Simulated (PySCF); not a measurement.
B(F)2(OH)(HOMe) (CH5BF2O2), SMILES CO.OB(F)F (of its parts, which are bonded in the computed structure), neutral, multiplicity 1.

Geometry: PBE-D3(BJ)/def2-SVP. The structure was generated by enumeration; whether it is a known compound was not checked. One conformer was computed; it need not be the lowest.

The numbers are results of PySCF with TDDFT-M06-2X/def2-SVPD, not measurements.

Vertical excitations. Isolated molecule, no solvent.

```
state  energy (eV)  λ (nm)      f                                                                main pairs
-----  -----------  ------  -----  ------------------------------------------------------------------------
S1            8.21     151  0.006                       HOMO→LUMO 47 %, HOMO−1→LUMO 32 %, HOMO−1→LUMO+1 7 %
S2            8.62     144  0.030     HOMO→LUMO+1 33 %, HOMO−1→LUMO 27 %, HOMO→LUMO 22 %, HOMO−1→LUMO+1 6 %
S3            9.45     131  0.011                                        HOMO−2→LUMO 54 %, HOMO−3→LUMO 10 %
S4            9.62     129  0.007  HOMO→LUMO+1 21 %, HOMO−1→LUMO 20 %, HOMO−2→LUMO+1 15 %, HOMO−2→LUMO 14 %
S5            9.69     128  0.045                                      HOMO→LUMO+2 43 %, HOMO−1→LUMO+2 34 %
S6            9.95     125  0.008      HOMO−3→LUMO 40 %, HOMO−2→LUMO+1 21 %, HOMO−1→LUMO 8 %, HOMO→LUMO 7 %
S7           10.10     123  0.004                                      HOMO−1→LUMO+1 50 %, HOMO→LUMO+1 12 %
S8           10.38     119  0.014                     HOMO−1→LUMO+2 40 %, HOMO→LUMO+2 32 %, HOMO→LUMO+5 8 %
S9           10.49     118  0.054                                      HOMO→LUMO+3 46 %, HOMO−1→LUMO+3 14 %
S10          10.63     117  0.010  HOMO−3→LUMO 27 %, HOMO−2→LUMO+1 27 %, HOMO−2→LUMO 11 %, HOMO−4→LUMO 10 %
T1            7.93     156      0                       HOMO→LUMO 41 %, HOMO−1→LUMO 31 %, HOMO−1→LUMO+1 7 %
T2            8.38     148      0     HOMO→LUMO+1 30 %, HOMO−1→LUMO 23 %, HOMO→LUMO 22 %, HOMO−1→LUMO+1 7 %
T3            9.19     135      0                                        HOMO−2→LUMO 46 %, HOMO−3→LUMO 12 %
T4            9.42     132      0  HOMO−2→LUMO+1 29 %, HOMO−3→LUMO 15 %, HOMO−2→LUMO 13 %, HOMO→LUMO+1 12 %
```
Triplets are in the Tamm–Dancoff approximation, which puts them higher than full response would, so one can lie above its singlet here.
